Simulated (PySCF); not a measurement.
CH4BClOS, SMILES COB(S)Cl. Atoms are numbered in the order given.

```xyz
9

B     -0.1367     0.1402     0.0000
Cl    -0.5243     1.8701     0.0000
O     -1.1634    -0.7262     0.0000
C     -0.9766    -2.1324     0.0000
H     -0.4227    -2.4566     0.8969
H     -1.9683    -2.6037     0.0000
H     -0.4227    -2.4566    -0.8969
S      1.5894    -0.4470     0.0000
H      2.1471     0.7810     0.0000
```
Charge 0, spin multiplicity 1.

Coordinates come from a r2SCAN-D4/def2-SVP optimisation. Other conformers were not sampled.

All values below come from PBE/def2-TZVP in PySCF.

ESP charges are fitted to the potential on shells at 1.4 to 2.0 van der Waals radii. Atomic charges (e):

```tsv
atom	IAO	Mulliken	Löwdin	ESP fit	meta-Löwdin
B1	0.16	0.22	___	0.13	0.14
Cl2	-0.09	-0.15	0.54	-0.12	-0.09
O3	-0.34	-0.17	0.36	-0.14	-0.31
C4	-0.22	-0.22	___	-0.22	-0.14
H5	0.15	0.13	___	0.14	0.12
H6	0.17	0.14	___	0.12	0.14
H7	0.15	0.13	___	0.14	0.12
S8	-0.09	-0.25	0.45	-0.25	-0.10
H9	0.12	0.17	0.08	0.20	0.13
```

Q: Some entries are withheld; supply them. (Estimate from the structure and the level; the computed values follow.)

A: 
- B1, Löwdin: -1.48
- C4, Löwdin: -0.32
- H5, Löwdin: 0.12
- H6, Löwdin: 0.12
- H7, Löwdin: 0.12

Computed Mayer and Wiberg (Löwdin basis) orders of the bonds:
```json
[
 {"bond": "B1–Cl2", "Mayer": "1.24", "Wiberg": "2.11"},
 {"bond": "B1–O3", "Mayer": "1.38", "Wiberg": "1.95"},
 {"bond": "O3–C4", "Mayer": "0.93", "Wiberg": "1.38"},
 {"bond": "C4–H5", "Mayer": "0.96", "Wiberg": "0.92"},
 {"bond": "C4–H6", "Mayer": "0.97", "Wiberg": "0.93"},
 {"bond": "C4–H7", "Mayer": "0.96", "Wiberg": "0.92"},
 {"bond": "B1–S8", "Mayer": "1.27", "Wiberg": "1.90"},
 {"bond": "S8–H9", "Mayer": "0.94", "Wiberg": "0.96"}
]
```
